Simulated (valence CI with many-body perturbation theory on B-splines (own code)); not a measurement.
# E1 line list for Mc LXXXV

Method: configuration interaction combined with many-body perturbation theory (CI+MBPT): three valence electrons over a frozen Dirac-Fock core [Ar] 3d10, a basis of 11 s, 11 p, 10 d, 8 f, 5 g, 2 h functions for each j, with the one-electron correlation potential Σ1 (screened to all orders), the two-electron term Σ2, the three-electron term Σ3, Breit, model QED; selected single and double excitations, second order for the rest, scaled by the run's own slope (own B-spline code, finite nucleus).

No measured spectrum was set against this ion. As an estimate, large intervals hold to a few tenths of a per cent, small ones and those within an open d or f shell to about a per cent. The list stops below the first excitations out of the core. The start configuration was taken from a lighter ion of the sequence.

Lines 201 to 250 of 600 in falling wavelength, among levels below 3384.4 eV, chosen from the strongest by gf and those to the six lowest levels. Wavelengths and rates use the calculated energies. Electric multipoles are in the length gauge, E1 and E2 with the static RPA response of the core. Weak lines are less certain than strong ones. Lines between different terms over intervals too small for the method are left out, as are lines whose strength nearly cancels. Where a level lies close to another of its J and parity, the split of strength between their lines is uncertain. The highest levels of a list are the least certain.

Levels are named by their leading jj configuration (3d3/2^4 stands for four electrons in 3d with j = 3/2), which in mixed levels can hold well under half, so a name can repeat and another be missing. Letters in brackets count levels of one name in rising energy.

| λ vac (Å) | Upper | Lower | A (s⁻¹) | log gf | Branch % |
| --- | --- | --- | --- | --- | --- |
| 34.60 | (4s 4p1/2 4f7/2) J=7/2 [a] | (4s 4p1/2 4d5/2) J=5/2 [b] | 8.66e+09 | -1.91 | 1.1 |
| 34.46 | (4s 4p3/2 4f7/2) J=9/2 | (4s 4p3/2 4d5/2) J=7/2 [b] | 5.27e+10 | -1.03 | 2.1 |
| 34.46 | (4s 4p3/2 4f7/2) J=7/2 | (4s 4p3/2 4d5/2) J=7/2 [b] | 1.57e+10 | -1.65 | 0.4 |
| 34.12 | (4s 4p3/2 4f7/2) J=3/2 | (4s 4p3/2 4d5/2) J=3/2 [b] | 2.13e+10 | -1.83 | 1.0 |
| 33.63 | (4s 4p1/2 4f7/2) J=7/2 [a] | (4s 4p1/2 4d5/2) J=7/2 | 8.45e+09 | -1.94 | 1.1 |
| 33.52 | (4s 4p3/2 4f7/2) J=3/2 | (4s 4p3/2 4d5/2) J=1/2 | 4.90e+11 | -0.48 | 22.8 |
| 33.19 | (4s 4p3/2 4f7/2) J=9/2 | (4s 4p3/2 4d5/2) J=7/2 [a] | 3.95e+11 | -0.19 | 16.1 |
| 33.19 | (4s 4p3/2 4f7/2) J=7/2 | (4s 4p3/2 4d5/2) J=7/2 [a] | 1.80e+11 | -0.62 | 4.4 |
| 32.82 | (4s 4p1/2 4f7/2) J=7/2 [b] | (4s 4p1/2 4d5/2) J=5/2 [b] | 6.77e+11 | -0.06 | 80.2 |
| 32.78 | (4s 4p1/2 4f7/2) J=5/2 | (4s 4p1/2 4d5/2) J=3/2 | 8.14e+11 | -0.10 | 76.6 |
| 32.73 | (4s 4p3/2 4f7/2) J=5/2 | (4s 4p3/2 4d5/2) J=3/2 [a] | 5.76e+11 | -0.26 | 16.6 |
| 32.57 | (4s 4p1/2 4f7/2) J=5/2 | (4s 4p1/2 4d5/2) J=5/2 [b] | 1.28e+11 | -0.91 | 12.1 |
| 32.48 | (4s 4p3/2 4f7/2) J=5/2 | (4s 4p3/2 4d5/2) J=7/2 [a] | 1.36e+10 | -1.89 | 0.4 |
| 32.46 | (4s^2 4f7/2) J=7/2 | (4s^2 4d5/2) J=5/2 | 8.50e+11 | 0.03 | 99.5 |
| 32.44 | (4s 4p3/2 4f7/2) J=7/2 | (4s 4p3/2 4d5/2) J=5/2 [a] | 5.65e+11 | -0.15 | 13.7 |
| 32.42 | (4p1/2^2 4f7/2) J=7/2 | (4p1/2^2 4d5/2) J=5/2 | 6.47e+11 | -0.09 | 63.7 |
| 32.39 | (4s 4p1/2 4f7/2) J=7/2 [a] | (4s 4p1/2 4d5/2) J=5/2 [a] | 7.61e+11 | -0.02 | 97.2 |
| 32.32 | (4s 4p1/2 4f7/2) J=9/2 | (4s 4p1/2 4d5/2) J=7/2 | 6.47e+11 | 0.01 | 89.0 |
| 31.94 | (4s 4p1/2 4f7/2) J=7/2 [b] | (4s 4p1/2 4d5/2) J=7/2 | 9.63e+10 | -0.93 | 11.4 |
| 31.81 | (4s 4p3/2 4f7/2) J=3/2 | (4s 4p3/2 4d5/2) J=3/2 [a] | 3.39e+11 | -0.69 | 15.7 |
| 31.75 | (4s 4p3/2 4f7/2) J=5/2 | (4s 4p3/2 4d5/2) J=5/2 [a] | 2.72e+11 | -0.61 | 7.8 |
| 31.29 | (4s 4p3/2 4f7/2) J=11/2 | (4s 4p3/2 4d5/2) J=9/2 | 8.75e+11 | 0.19 | 99.0 |
| 30.88 | (4s 4p3/2 4f7/2) J=3/2 | (4s 4p3/2 4d5/2) J=5/2 [a] | 3.62e+10 | -1.68 | 1.7 |
| 30.80 | (4s 4p3/2 4f7/2) J=9/2 | (4s 4p3/2 4d5/2) J=9/2 | 2.26e+11 | -0.49 | 9.2 |
| 30.80 | (4s 4p3/2 4f7/2) J=7/2 | (4s 4p3/2 4d5/2) J=9/2 | 1.03e+10 | -1.93 | 0.2 |
| 30.60 | (4s 4p1/2 4f7/2) J=5/2 | (4s 4p1/2 4d5/2) J=5/2 [a] | 2.24e+10 | -1.72 | 2.1 |
| 26.72 | (4s 4p3/2 4f5/2) J=7/2 [a] | (4s 4p3/2 4d3/2) J=5/2 [b] | 1.95e+10 | -1.78 | 0.1 |
| 26.50 | (4s 4p3/2 4f5/2) J=5/2 [a] | (4s 4p3/2 4d3/2) J=5/2 [b] | 4.16e+10 | -1.58 | 0.2 |
| 26.17 | (4s 4p3/2 4f5/2) J=5/2 [a] | (4s 4p3/2 4d3/2) J=3/2 [b] | 2.24e+10 | -1.86 | 0.1 |
| 25.86 | (4s 4p1/2 4d5/2) J=5/2 [a] | (4s 4p1/2 4p3/2) J=3/2 [b] | 2.80e+10 | -1.77 | 1.1 |
| 25.84 | (4s 4p1/2 4f5/2) J=5/2 [a] | (4s 4p1/2 4d3/2) J=3/2 [b] | 5.17e+10 | -1.51 | 2.7 |
| 25.62 | (4s 4d3/2 4d5/2) J=7/2 [a] | (4s 4p3/2 4d3/2) J=5/2 [b] | 1.78e+11 | -0.85 | 0.4 |
| 25.51 | (4s 4p3/2 4d5/2) J=3/2 [a] | (4s 4p3/2^2) J=3/2 | 1.07e+12 | -0.38 | 13.2 |
| 25.51 | (4s 4d3/2 4d5/2) J=7/2 [b] | (4s 4p3/2 4d3/2) J=5/2 [b] | 2.85e+10 | -1.65 | 0.1 |
| 25.26 | (4s 4p3/2 4d5/2) J=3/2 [a] | (4s 4p3/2^2) J=1/2 | 3.17e+11 | -0.92 | 3.9 |
| 25.20 | (4s 4p3/2 4f5/2) J=7/2 [a] | (4s 4p3/2 4d3/2) J=7/2 | 4.73e+11 | -0.44 | 2.2 |
| 25.17 | (4s 4d3/2 4d5/2) J=5/2 [b] | (4s 4p3/2 4d3/2) J=5/2 [b] | 8.50e+11 | -0.31 | 1.6 |
| 25.00 | (4s 4p3/2 4f5/2) J=5/2 [a] | (4s 4p3/2 4d3/2) J=7/2 | 2.17e+10 | -1.91 | 0.1 |
| 24.95 | (4s 4d3/2 4d5/2) J=3/2 [b] | (4s 4p3/2 4d3/2) J=1/2 [b] | 2.39e+11 | -1.05 | 0.5 |
| 24.90 | (4p1/2 4p3/2 4d5/2) J=3/2 [a] | (4p1/2 4p3/2^2) J=5/2 | 1.94e+11 | -1.14 | 0.6 |
| 24.88 | (4s 4d3/2 4d5/2) J=5/2 [b] | (4s 4p3/2 4d3/2) J=3/2 [b] | 2.06e+11 | -0.94 | 0.4 |
| 24.83 | (4s 4p3/2 4f5/2) J=7/2 [a] | (4s 4p3/2 4d3/2) J=5/2 [a] | 3.61e+10 | -1.57 | 0.2 |
| 24.83 | (4s 4p1/2 4d5/2) J=5/2 [a] | (4s 4p1/2 4p3/2) J=5/2 | 7.32e+10 | -1.39 | 2.8 |
| 24.78 | (4p1/2 4p3/2 4d5/2) J=5/2 [a] | (4p1/2 4p3/2^2) J=5/2 | 1.36e+12 | -0.13 | 4.6 |
| 24.77 | (4s 4d3/2 4d5/2) J=3/2 [b] | (4s 4p3/2 4d3/2) J=5/2 [b] | 9.32e+10 | -1.46 | 0.2 |
| 24.77 | (4p1/2 4p3/2 4d5/2) J=3/2 [a] | (4p1/2 4p3/2^2) J=3/2 | 1.43e+12 | -0.28 | 4.5 |
| 24.66 | (4p1/2 4p3/2 4d5/2) J=5/2 [a] | (4p1/2 4p3/2^2) J=3/2 | 1.52e+11 | -1.08 | 0.5 |
| 24.65 | (4s 4d3/2 4d5/2) J=1/2 | (4s 4p3/2 4d3/2) J=1/2 [b] | 2.03e+12 | -0.43 | 3.5 |
| 24.64 | (4s 4p3/2 4f5/2) J=5/2 [a] | (4s 4p3/2 4d3/2) J=5/2 [a] | 8.88e+11 | -0.31 | 4.1 |
| 24.64 | (4s 4p1/2 4d5/2) J=3/2 | (4s 4p1/2 4p3/2) J=1/2 | 1.99e+12 | -0.14 | 50.1 |

Question: How does gf follow from A for the line at 32.44 Å?

Answer: gf = 1.4992 × (2J+1)_upper × A / σ², with σ = 3083053 cm⁻¹ and 2J+1 = 8: gf = 0.713.

The run behind this took 81 s of wall time on one thread of Arm Neoverse V1. The host was shared, so the time is rough.
